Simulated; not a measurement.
Basis-set extrapolation for C₂H₉NSSi (`C[Si](C)(N)S`) (PBE0-D4/def2-TZVP geometry, frozen core, the Gaussian-basis code of the program). Multiplicity 1, RHF reference.

|  | def2-TZVPP | def2-QZVPP |
| --- | --- | --- |
| HF | -822.064675 | -822.091828 |
| MP2 correlation | -0.875614 | -0.939199 |
| CCSD(T) correlation | -0.973491 | not run |

Energies in hartree. Use E(X) = E(∞) + A·exp(−7.88·√X) for Hartree–Fock and E(X) = E(∞) + B·X^(−2.97) for correlation, with X = 3 and 4, and add CCSD(T) minus MP2 of the smaller set to the MP2 limit.

Problem. What is the CCSD(T) energy at the basis-set limit?

Solution. HF limit: -822.091828 + (-0.027153) × 0.13774 = -822.09557. MP2 limit: -0.939199 + (-0.063585) × 0.74074 = -0.98630. Higher-order term: -0.973491 − (-0.875614) = -0.09788. Total: -823.17975 hartree, 371.7 kJ/mol below CCSD(T)/def2-TZVPP.

Wall-clock times of runs on this molecule (14 atoms): PBE0-D4/def2-TZVPP single point, 4.9 s; CCSD(T)/def2-TZVPP single point, 15 min. They ran on 4 threads of Arm Neoverse V1. The hosts were shared with other jobs. The program was a development build.
